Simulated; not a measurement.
`FBF` + `N=CO` → `O/C=N/BF` + H–F  (ligand exchange at a B–F bond)

Calculated with an electronic-structure code (gas phase, PBE0-D4/def2-TZVP geometries, no zero-point term in ΔE). CCSD(T)/CBS adds triple-zeta CCSD(T) − MP2 to the extrapolated MP2 energy (def2 sets, frozen cores). This one scheme is used for every species. One conformer a species, not always the lowest.

| species | MP2/def2-TZVPP energy (Eh) |
| --- | --- |
| `FBF` | -224.96162 |
| `N=CO` | -169.59313 |
| `O/C=N/BF` | -294.19238 |
| H–F | -100.33585 |

Question: Work out ΔE.

Answer: ΔE = (-294.19238) + (-100.33585) − (-224.96162) − (-169.59313) = 0.02652 Eh = +0.72 eV. CCSD(T)/CBS gives +0.72 eV.

Question: What do rigid-rotor, harmonic-oscillator terms from PBE0-D4/def2-TZVP frequencies (298.15 K, 1 bar) make of the CCSD(T)/CBS value? (Best estimate.)

Answer: Computed: ΔZPE = -0.07 eV, ΔH = +0.69 eV, ΔS = -9 J/(mol·K), ΔG = +0.72 eV.

Largest T1 diagnostic among the species: 0.015.

The D4 term adds −0.04 eV with B3LYP and −0.02 eV with PBE0; it sums over pairs of atoms, weighted by their polarisabilities, and B3LYP, whose exchange is more repulsive, gets the larger term. From BLYP to BHLYP (50 % exact exchange), in def2-TZVPP and without D4, ΔE moves by +0.07 eV.

B3LYP here is the variant with VWN-RPA as its local correlation; programs differ in this.

Wall-clock times of runs on species here (2 to 8 atoms): PBE0-D4/def2-TZVPP single point (4 runs), 0.15 to 1.9 s each; CCSD(T)/def2-TZVPP single point (4 runs), 0.25 to 75 s each; PBE0-D4/def2-TZVP relaxation (4 runs), 0.76 to 30 s each; PBE0-D4/def2-TZVP vibrational analysis (4 runs), 1.2 to 85 s each. They ran on 2 threads of Arm Neoverse V2 (where recorded). Some hosts were shared, and the program was a development build.
